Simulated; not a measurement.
Computed order of ionisation of francium. At each step one electron was removed from each of the four highest sub-shells of the ion before, moves of one valence electron (up to charge 6) and the configuration listed by NIST were tried, and the lowest configuration was kept. All-electron calculation, scalar-relativistic Kohn-Sham, LDA (Slater exchange, Perdew-Wang correlation), spin-polarised, spherical densities, finite nucleus; Fermi nuclear charge, rms radius of each element as measured or else 0.836 A^(1/3) + 0.57 fm. Program: a radial shooting solver on a logarithmic mesh with Libxc functionals. Open shells are filled with parallel spins first.

[
 {"species": "Fr", "lowest configuration found": "[Rn] 7s1", "NIST configuration": "same", "margin to the next tried (eV)": "1.756", "IE (eV)": "4.296", "NIST IE (eV)": "4.073", "kind": "exp."},
 {"species": "Fr+", "lowest configuration found": "[Rn]", "NIST configuration": "same", "margin to the next tried (eV)": "11.915", "IE (eV)": "22.112", "NIST IE (eV)": "22", "kind": "semi-emp."},
 {"species": "Fr2+", "lowest configuration found": "[Hg] 6p5", "NIST configuration": "same", "margin to the next tried (eV)": "17.219", "IE (eV)": "31.498", "NIST IE (eV)": "34", "kind": "semi-emp."},
 {"species": "Fr3+", "lowest configuration found": "[Hg] 6p4", "NIST configuration": "same", "margin to the next tried (eV)": "17.998", "IE (eV)": "41.298", "NIST IE (eV)": "39", "kind": "theory"},
 {"species": "Fr4+", "lowest configuration found": "[Hg] 6p3", "NIST configuration": "same", "margin to the next tried (eV)": "18.855", "IE (eV)": "53.996", "NIST IE (eV)": "50", "kind": "theory"},
 {"species": "Fr5+", "lowest configuration found": "[Hg] 6p2", "NIST configuration": "same", "margin to the next tried (eV)": "17.123", "IE (eV)": "64.996", "NIST IE (eV)": "67", "kind": "theory"},
 {"species": "Fr6+", "lowest configuration found": "[Hg] 6p1", "NIST configuration": "same", "margin to the next tried (eV)": "18.571", "IE (eV)": "76.202", "NIST IE (eV)": "80", "kind": "theory"},
 {"species": "Fr7+", "lowest configuration found": "[Hg]", "NIST configuration": "same", "margin to the next tried (eV)": "20.254", "IE (eV)": "109.73", "NIST IE (eV)": "106", "kind": "theory"},
 {"species": "Fr8+", "lowest configuration found": "[Xe] 4f14 5d10 6s1", "NIST configuration": "same", "margin to the next tried (eV)": "39.059", "IE (eV)": "124.41", "NIST IE (eV)": "120", "kind": "theory"},
 {"species": "Fr9+", "lowest configuration found": "[Xe] 4f14 5d10", "NIST configuration": "same", "margin to the next tried (eV)": "40.604", "IE (eV)": "182.13", "NIST IE (eV)": "179", "kind": "theory"},
 {"species": "Fr10+", "lowest configuration found": "[Xe] 4f14 5d9", "NIST configuration": "same", "margin to the next tried (eV)": "89.052", "IE (eV)": "203.62", "NIST IE (eV)": "200", "kind": "theory"},
 {"species": "Fr11+", "lowest configuration found": "[Xe] 4f14 5d8", "NIST configuration": "same", "margin to the next tried (eV)": "90.326", "IE (eV)": "225.56", "NIST IE (eV)": "222", "kind": "theory"},
 {"species": "Fr12+", "lowest configuration found": "[Xe] 4f14 5d7", "NIST configuration": "same", "margin to the next tried (eV)": "91.619", "IE (eV)": "247.93", "NIST IE (eV)": "245", "kind": "theory"},
 {"species": "Fr13+", "lowest configuration found": "[Xe] 4f14 5d6", "NIST configuration": "same", "margin to the next tried (eV)": "92.933", "IE (eV)": "270.66", "NIST IE (eV)": "269", "kind": "theory"}
]

Reference values: NIST Atomic Spectra Database (exp. = measured, semi-emp. = semi-empirical, theory = theoretical value adopted there). Open shells are spherical and high-spin; term and fine-structure splittings are not resolved. Spin-orbit splitting is averaged out at the scalar-relativistic level.

Beside tabulated values, note that scalar-relativistic runs lack spin-orbit coupling.

Cost: 15 timed runs behind this took 0.37 to 5.2 s of wall time each (median 0.39 s), on one thread (processor not recorded).
